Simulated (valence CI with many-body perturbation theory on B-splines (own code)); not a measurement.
Hs2+: calculated level list

Computed by relativistic CI+MBPT: six valence electrons over a frozen Dirac-Fock core [Rn] 5f14, a basis of 7 s, 7 p, 8 d, 6 f, 4 g, 1 h functions for each j, with the one-electron correlation potential Σ1 (screened to all orders), the two-electron term Σ2, the three-electron term Σ3, Breit, model QED; selected single and double excitations, second order for the rest, scaled by the run's own slope (own B-spline code, finite nucleus).

No measured spectrum was set against this ion. As an estimate, terms of the open shell hold to 2 to 4 % of their energy, and close levels can change places; different configurations can be misplaced against each other by 1,000 to 8,000 cm⁻¹. Among the levels kept, up to 2200 cm⁻¹ of a level comes from second order outside the variational space, and about a tenth of that is noise between levels of different J, which matters for small intervals. The lowest computed level is not the ground level that NIST lists (3, for many ions itself from theory). Only levels of the ground parity were solved; by the run's estimate the other parity begins above the list, which can be wrong where configurations are misplaced.

Levels 1 to 29 of 29, with energies above the lowest level, (6d3/2^4 7s^2) J=0. "Leading %" is the weight of the configuration and term that name the level; weights of strongly mixed levels are sums over their largest components and can fall short. In the jj column 3d3/2^4 stands for four electrons in 3d with j = 3/2.

| No. | Configuration | Term | J | E (cm⁻¹) | Leading % | Second component | g | Leading jj |
| --- | --- | --- | --- | --- | --- | --- | --- | --- |
| 1 | 6d⁴7s² | ³P | 0 | 0.0 | 41 | 32 % 6d⁴7s² ⁵D |  | 6d3/2^4 7s^2 (76 %) |
| 2 | 6d⁵7s | ⁷S | 3 | 544 | 66 | 22 % 6d⁵7s ⁵P | 1.861 | 6d3/2^3 6d5/2^2 7s (38 %) |
| 3 | 6d⁴7s² | ⁵D | 1 | 10150 | 54 | 20 % 6d⁴7s² ³P | 1.498 | 6d3/2^3 6d5/2 7s^2 (69 %) |
| 4 | 6d⁵7s | ⁵D | 2 | 11992 | 18 | 11 % 6d⁴7s² ⁵D | 1.274 | 6d3/2^4 6d5/2 7s (54 %) |
| 5 | 6d⁵7s | ⁵D | 3 | 14906 | 20 | 16 % 6d⁵7s ⁷S | 1.397 | 6d3/2^4 6d5/2 7s (39 %) |
| 6 | 6d⁴7s² | ⁵D | 2 | 15492 | 34 | 10 % 6d⁴7s² ³D | 1.228 | 6d3/2^3 6d5/2 7s^2 (38 %) |
| 7 | 6d⁴7s² | ⁵D | 3 | 17064 | 26 | 13 % 6d⁴7s² ³D | 1.279 | 6d3/2^3 6d5/2 7s^2 (43 %) |
| 8 | 6d⁵7s | ⁵D | 4 | 17554 | 22 | 20 % 6d⁴7s² ⁵D | 1.372 | 6d3/2^3 6d5/2 7s^2 (29 %) |
| 9 | 6d⁴7s² | ³H | 4 | 21921 | 13 | 12 % 6d⁴7s² ³F | 1.161 | 6d3/2^3 6d5/2 7s^2 (43 %) |
| 10 | 6d⁵7s | ⁵G | 2 | 23207 | 40 | 16 % 6d⁵7s ³F | 0.874 | 6d3/2^3 6d5/2^2 7s (68 %) |
| 11 | 6d⁴7s² | ⁵D | 0 | 23300 | 33 | 17 % 6d⁴7s² ¹S |  | 6d3/2^2 6d5/2^2 7s^2 (55 %) |
| 12 | 6d⁵7s | ⁵G | 4 | 24208 | 23 | 17 % 6d⁶ ³F | 1.222 | 6d3/2^3 6d5/2^2 7s (42 %) |
| 13 | 6d⁵7s | ³D | 1 | 25171 | 22 | 11 % 6d⁶ ³D | 0.921 | 6d3/2^3 6d5/2^2 7s (56 %) |
| 14 | 6d⁵7s | ⁵G | 6 | 25910 | 66 | 23 % 6d⁵7s ³H | 1.271 | 6d3/2^3 6d5/2^2 7s (76 %) |
| 15 | 6d⁵7s | ⁵G | 5 | 26073 | 55 | 15 % 6d⁵7s ⁵F | 1.247 | 6d3/2^3 6d5/2^2 7s (72 %) |
| 16 | 6d⁵7s | ⁵G | 3 | 26973 | 53 | 7 % 6d⁴7s² ³G | 1.008 | 6d3/2^3 6d5/2^2 7s (48 %) |
| 17 | 6d⁵7s | ⁵P | 1 | 28283 | 31 | 20 % 6d⁵7s ⁵D | 1.648 | 6d3/2^3 6d5/2^2 7s (39 %) |
| 18 | 6d⁵7s | ⁵P | 2 | 28534 | 30 | 17 % 6d⁵7s ⁵D | 1.528 | 6d3/2^3 6d5/2^2 7s (54 %) |
| 19 | 6d⁵7s | ⁵S | 2 | 29335 | 24 | 13 % 6d⁴7s² ³F | 1.296 | 6d3/2^4 6d5/2^2 (26 %) |
| 20 | 6d⁴7s² | ³G | 3 | 29621 | 24 | 12 % 6d⁵7s ³G | 1.056 | 6d3/2^2 6d5/2^2 7s^2 (33 %) |
| 21 | 6d⁵7s | ⁵D | 0 | 29913 | 36 | 16 % 6d⁶ ⁵D |  | 6d3/2^3 6d5/2^2 7s (26 %) |
| 22 | 6d⁵7s | ⁵G | 4 | 30409 | 35 | 11 % 6d⁴7s² ³H | 1.131 | 6d3/2^2 6d5/2^3 7s (36 %) |
| 23 | 6d⁵7s | ³F | 3 | 31716 | 20 | 19 % 6d⁴7s² ³F | 1.137 | 6d3/2^3 6d5/2^3 (26 %) |
| 24 | 6d⁵7s | ³F | 2 | 31768 | 16 | 15 % 6d⁵7s ⁵S | 1.074 | 6d3/2^3 6d5/2^2 7s (39 %) |
| 25 | 6d⁵7s | ³G | 5 | 31949 | 30 | 15 % 6d⁴7s² ³G | 1.144 | 6d3/2^3 6d5/2^2 7s (53 %) |
| 26 | 6d⁴7s² | ¹G | 4 | 34148 | 18 | 14 % 6d⁵7s ¹G | 1.037 | 6d3/2^2 6d5/2^2 7s^2 (50 %) |
| 27 | 6d⁶ | ³P | 2 | 34438 | 21 | 20 % 6d⁴7s² ⁵D | 1.344 | 6d3/2^2 6d5/2^2 7s^2 (41 %) |
| 28 | 6d⁴7s² | ⁵D | 3 | 34524 | 26 | 16 % 6d⁵7s ⁵F | 1.331 | 6d3/2^3 6d5/2^2 7s (47 %) |
| 29 | 6d⁵7s | ⁵P | 1 | 34739 | 36 | 16 % 6d⁴7s² ³P | 1.803 | 6d3/2^2 6d5/2^3 7s (36 %) |

Where two levels of one J and parity lie close, their mixing, g and order are uncertain.

The ionisation energy to 6d⁴7s ⁶D1/2 of the next ion comes out as 27.795 eV (NIST: 29.3 ± 0.5 eV (semi-empirical), further off than twice its uncertainty). All 29 levels together are meant to be complete up to 35262 cm⁻¹.

Run time: the run behind this took 35 min (wall time) on one thread of Intel Xeon at 2.3 GHz. The host was shared, so the time is rough.
